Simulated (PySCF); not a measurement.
## Heavy-atom effects in SMILES [H][In]([H])([H])<-[N]#CC, C2H6InN

Geometry (Å), atoms numbered from 1 in this order:
```xyz
10

In    0.011   -0.005   -2.676
N     0.025   -0.002   -0.244
C     0.020   -0.006    0.909
C     0.012   -0.011    2.357
H    -1.023   -0.067    2.724
H     0.479    0.909    2.737
H     0.573   -0.879    2.731
H     1.742    0.001   -2.854
H    -0.861    1.491   -2.845
H    -0.853   -1.507   -2.835
```

Level of theory for the GIAO shieldings: PBE0/pcSseg-1 (x2c-TZVPall-2c with s functions decontracted on In), gas phase, finite nuclei, PBE0-D3(BJ)/def2-SVP geometry (PySCF 2.14 with density-fitted X2C routines).

Equivalent atoms are averaged.

Isotropic shieldings, scalar-relativistic X2C:
```json
{"atoms": "In1", "σ (ppm)": "2933"}
{"atoms": "N2", "σ (ppm)": "4.0"}
{"atoms": "C3", "σ (ppm)": "59.7"}
{"atoms": "C4", "σ (ppm)": "182.8"}
{"atoms": "H5/H6/H7", "σ (ppm)": "29.21"}
{"atoms": "H8/H9/H10", "σ (ppm)": "26.22"}
```

(1) What does spin–orbit coupling add to each value?

(2) How much does spin–orbit coupling lower the total energy, and what happens to the HOMO–LUMO gap?

Answers

(1) 
| atoms | place against the nearest atom past Zn | spin change | σ, full (ppm) |
| --- | --- | --- | --- |
| In1 | itself | +798 | 3730 |
| N2 | bonded | +7.5 | 11.6 |
| C3 | 2 bonds away | +0.5 | 60.2 |
| C4 | 3 bonds away | +0.5 | 183.3 |
| H5/H6/H7 | 4 bonds away | +0.01 | 29.21 |
| H8/H9/H10 | bonded | -2.27 | 23.95 |

Spin change: spin–orbit X2C less spin-free X2C; at a heavy nucleus it also holds the spin-dependent field terms, which shield all compounds of the element alike (a few ppm at F already). Among H and C the largest spin change is at H8/H9/H10 (bonded): deshielded by 2.27 ppm, so its chemical shift rises against a spin-free estimate.

(2) With screened-nuclear spin–orbit coupling the energy falls by 19.7 eV, nearly all of it in the cores of the heavy atoms; the gap goes from 6.80 to 6.74 eV.

Of two timed runs behind this (inputs of 10 atoms), the shorter needed 21 s of wall time and the longer 61 s, on one thread of AMD EPYC 7R13. The hosts were shared with other jobs, which can slow a run.
